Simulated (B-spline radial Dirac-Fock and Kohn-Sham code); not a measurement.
These are calculated numbers from a radial B-spline solver; the model is Dirac-Fock densities.

Q: This computed X-ray form factor belongs to an atom or ion in its tabulated ground configuration. Which?

| sin θ/λ (Å⁻¹) | f₀ |
| --- | --- |
| 0.08 | 16.973 |
| 0.1 | 16.958 |
| 0.22 | 16.800 |
| 0.48 | 16.082 |
| 0.8 | 14.644 |
| 1.32 | 11.746 |
| 2.84 | 6.279 |
| 3.66 | 5.110 |
| 7.84 | 1.659 |

A: Pr⁴²⁺, with 17 electrons in [Ne] 3s2 3p5. f₀ tends to the number of electrons as s goes to zero, which the first rows give only roughly, and the rate of fall reflects the nuclear charge, 59.

Q: This computed X-ray form factor belongs to an atom or ion in its tabulated ground configuration. Which?

```
sin θ/λ (Å⁻¹)      f₀
         0.05  99.161
          0.1  96.764
          0.2  88.700
         0.35  74.398
         0.45  66.140
          0.9  43.640
          1.4  31.211
            2  21.520
            3  13.898
```

A: Lr³⁺, with 100 electrons in [Rn] 5f14. f₀ tends to the number of electrons as s goes to zero, which the first rows give only roughly, and the rate of fall reflects the nuclear charge, 103.

Q: This computed X-ray form factor belongs to an atom or ion in its tabulated ground configuration. Which?

| sin θ/λ (Å⁻¹) | f₀ |
| --- | --- |
| 0.2 | 60.774 |
| 0.5 | 42.240 |
| 0.7 | 33.451 |
| 0.9 | 26.997 |
| 1.1 | 22.348 |
| 1.6 | 16.144 |
| 3 | 8.226 |
| 4 | 5.572 |
| 6 | 3.740 |

A: Hf⁴⁺, with 68 electrons in [Xe] 4f14. f₀ tends to the number of electrons as s goes to zero, which the first rows give only roughly, and the rate of fall reflects the nuclear charge, 72.
